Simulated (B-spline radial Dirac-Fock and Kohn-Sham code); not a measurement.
Relativistic shifts of the levels of Cf²⁺

System: the Cf²⁺ ion in the configuration 1s2 2s2 2p6 3s2 3p6 3d10 4s2 4p6 4d10 4f14 5s2 5p6 5d10 5f10 6s2 6p6.

Both columns are ΔSCF binding energies of the configuration average from an atomic code on a B-spline grid: non-relativistic Hartree-Fock with a point nucleus, and Dirac-Fock with a finite nucleus and the Coulomb interaction alone, averaged over the two j levels with weights 2j+1.

```
shell  Hartree-Fock (eV)  Dirac-Fock (eV)  shift (eV)  shift (%)
   1s           115199.1         135876.5   +20677.38     +17.95
   2s            20391.6          26171.6    +5780.02     +28.35
   2p            19745.0          21751.9    +2006.93     +10.16
   3s             5311.2           6816.6    +1505.33     +28.34
   3p             4991.4           5574.0     +582.58     +11.67
   3d             4400.2           4372.0      -28.18      -0.64
   4s             1425.1           1847.6     +422.52     +29.65
   4p             1273.0           1431.7     +158.71     +12.47
   4d              990.3            980.8       -9.47      -0.96
   4f              595.1            548.3      -46.81      -7.87
   5s              334.0            442.9     +108.91     +32.61
   5p              270.9            307.4      +36.50     +13.47
   5d              158.6            153.3       -5.33      -3.36
   5f              29.79            21.67       -8.11     -27.24
   6s              59.24            79.35      +20.11     +33.95
   6p              39.78            44.65       +4.86     +12.22
```

Relativity binds 1s, 2s, 2p, 3s, 3p, 4s, 4p, 5s, 5p, 6s, 6p more strongly, among those listed most of all 6s in relative terms, and 3d, 4d, 4f, 5d, 5f more weakly, because the contracted s and p shells screen the nucleus better.

Values without a named source are computed, but for edge energies of neutral atoms, which are taken from tables.
